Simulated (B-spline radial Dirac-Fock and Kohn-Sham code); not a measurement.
Level of theory: ΔSCF Dirac-Fock with Breit, self-energy and vacuum polarisation, finite nucleus, configuration average; a B-spline atomic structure program. Free neutral atoms.

**Question.** Order these X-ray lines by photon energy, lowest first.
A. Tl Lγ4
B. Yb Lα1
C. Bi Lβ3
D. Tb Lγ3
E. Po Lγ1
F. Pu Lη

**Answer.** B (7415.7 eV), D (8421.7 eV), C (13210.5 eV), A (15276.3 eV), E (15738.6 eV), F (16325.8 eV).

Values without a named source are computed, but for edge energies of neutral atoms, which are taken from tables.
